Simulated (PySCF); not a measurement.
Choosing a molecule for a target property.

Each SMILES stands for a single optimised conformer of the isolated species, non-relativistic unless stated; the electronic structure was computed with PySCF and density fitting.

Dipoles, sizes and rotational constants follow the conformer. The torsions of the flexible species, by atom-mapped SMILES:
- `[CH3:1][C@@:2]1([Cl:3])[CH2:4][C@H:5]1[CH2:6][Cl:7]`: C4–C5–C6–Cl7 145°
- `[CH3:1][c:2]1[p:3][cH:4][s:5][c:6]1[CH:7]=[O:8]`: S5–C6–C7–O8 180°
- `[CH2:1]=[CH:2][S:3][SiH2:4][C:5]#[C:6][SiH3:7]`: C1–C2–S3–Si4 5°, C2–S3–Si4–C5 -63°
- `[CH2:1]=[CH:2][C@@H:3]([CH3:4])[CH2:5][Cl:6]`: C1–C2–C3–C4 120°, C2–C3–C5–Cl6 174°
- `[CH3:1][SiH2:2][PH2:3]`: H–P3–Si2–C1 77°, H–P3–Si2–C1 170°
- `[SiH3:1][CH2:2][PH2:3]`: H–P3–C2–Si1 46°, H–P3–C2–Si1 -46°
- `[CH3:1][C:2](=[C:3]=[O:4])[CH:5]1[CH2:6][CH2:7][CH2:8]1`: C1–C2–C5–C6 79°

The conformers of `C=C[C@@]12CCC[C@@H]1O2` aren't listed.

Task: Wanted: lowest singlet excitation between 6 eV and 6.7 eV (TDDFT CAM-B3LYP/def2-SVPD) and static isotropic polarisability below 55 au (CAM-B3LYP/def2-SVPD), at GFN2-xTB geometries. Which candidate meets both?
A. `C=CS[SiH2]C#C[SiH3]`
B. `O=Cc1scpc1C`
C. `C#CCC#C`
D. `C[C@@]1(Cl)C[C@H]1CCl`
E. `C=C[C@@H](C)CCl`
F. `C#CC#CC`
G. `FP(F)[SiH3]`

Result: C. Computed values:
```csv
species,lowest singlet excitation,static isotropic polarisability
O=Cc1scpc1C,3.77 eV,104.1 au
FP(F)[SiH3],4.64 eV,55.6 au
C#CC#CC,4.80 eV,62.8 au
C=CS[SiH2]C#C[SiH3],5.09 eV,121.5 au
C#CCC#C,6.60 eV,54.0 au
C[C@@]1(Cl)C[C@H]1CCl,6.80 eV,85.0 au
C=C[C@@H](C)CCl,7.18 eV,75.9 au
```

Task: Wanted: lowest triplet excitation (Tamm–Dancoff) between 4 eV and 5.6 eV (TDA CAM-B3LYP/def2-SVPD) and HOMO–LUMO gap below 10 eV (CAM-B3LYP/def2-SVPD), at GFN2-xTB geometries. Which candidate meets both?
A. `C[SiH2]P`
B. `C#CC#CC`
C. `C[C@]1(C[C@H]1CCl)Cl`
D. `FP(F)[SiH3]`
E. `C(C#C)C#C`
F. `Cc1pcsc1C=O`
G. `C=C[C@@]12CCC[C@@H]1O2`

Result: G. Computed values:
```
               species  lowest triplet excitation (Tamm–Dancoff)  HOMO–LUMO gap
           Cc1pcsc1C=O                                   2.93 eV        7.19 eV
           FP(F)[SiH3]                                   3.75 eV        8.66 eV
               C#CC#CC                                   3.92 eV        9.10 eV
C=C[C@@]12CCC[C@@H]1O2                                   4.29 eV        9.52 eV
             C(C#C)C#C                                   5.50 eV       10.45 eV
              C[SiH2]P                                   5.73 eV        9.63 eV
  C[C@]1(C[C@H]1CCl)Cl                                   6.20 eV       10.30 eV
```

Task: Wanted: HOMO energy below -8.5 eV (CAM-B3LYP/def2-SVPD) and smallest rotational constant below 2.9 GHz (GFN2-xTB), at GFN2-xTB geometries. Which candidate meets both?
A. `C[SiH2]P`
B. `C1CCC1C(C)=C=O`
C. `C=CS[SiH2]C#C[SiH3]`
D. `PC[SiH3]`
E. `C#CCC#C`

Result: E. Computed values:
```csv
species,HOMO energy,smallest rotational constant
C#CCC#C,-9.20 eV,2.629 GHz
C[SiH2]P,-8.63 eV,2.979 GHz
PC[SiH3],-8.35 eV,2.741 GHz
C=CS[SiH2]C#C[SiH3],-7.83 eV,0.557 GHz
C1CCC1C(C)=C=O,-7.58 eV,1.161 GHz
```

Task: Wanted: electronic spatial extent ⟨r²⟩ about the centre of nuclear charge above 1260 bohr² (CAM-B3LYP/def2-SVPD) and dipole moment below 2.4 D (CAM-B3LYP/def2-SVPD), at GFN2-xTB geometries. Which candidate meets both?
A. `C([SiH2]SC=C)#C[SiH3]`
B. `FP(F)[SiH3]`
C. `C#CC#CC`
D. `Cc1pcsc1C=O`
E. `C#CCC#C`
F. `[SiH3]CP`
G. `C[C@@]1(Cl)C[C@H]1CCl`

Result: A. Computed values:
```csv
species,electronic spatial extent ⟨r²⟩ about the centre of nuclear charge,dipole moment
C#CCC#C,457 bohr²,0.52 D
[SiH3]CP,476 bohr²,0.76 D
FP(F)[SiH3],494 bohr²,2.27 D
C#CC#CC,574 bohr²,1.30 D
Cc1pcsc1C=O,1254 bohr²,2.44 D
C[C@@]1(Cl)C[C@H]1CCl,1264 bohr²,2.91 D
C([SiH2]SC=C)#C[SiH3],2021 bohr²,1.50 D
```

Timing: 11 timed runs behind this (TDDFT CAM-B3LYP/def2-SVPD; inputs of 7 to 18 atoms) took 7.3 s to 3 min of wall time each (median 44 s), on one thread of various Arm Neoverse and Intel Xeon processors (where recorded). Some hosts were shared with other jobs, which can slow a run.
